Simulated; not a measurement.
GaMe2(nPr) (C₅H₁₃Ga). Total charge 0; singlet. Geometry PBE0-D4/def2-SVP, basis def2-TZVP.

```csv
run,HOMO (eV),LUMO (eV)
A,-7.01,-0.57
B,-9.83,2.29
C,-5.83,-1.40
D,-6.05,-1.13
E,-6.13,-1.33
F,-8.35,0.30
```

Task: The runs used B97M-V, CAM-B3LYP, HF, PBE, PBE0, r2SCAN. Estimate which is which.

Result: A PBE0 (25 % exact exchange); B HF (100 % exact exchange); C PBE (0 % exact exchange); D r2SCAN (0 % exact exchange); E B97M-V (0 % exact exchange); F CAM-B3LYP (range-separated). Exact exchange lowers occupied and raises empty levels; among semilocal functionals meta-GGAs tend to open the gap a little, and such runs are hard to tell apart. The gap grows from 4.43 eV (PBE) to 12.12 eV (HF).

Time and hardware: 6 timed runs behind this (inputs of 19 atoms) needed 4.2 to 17 s of wall time each (median 7 s), on 4 threads of Arm Neoverse V2. The hosts were shared with other jobs. The program was a development build.
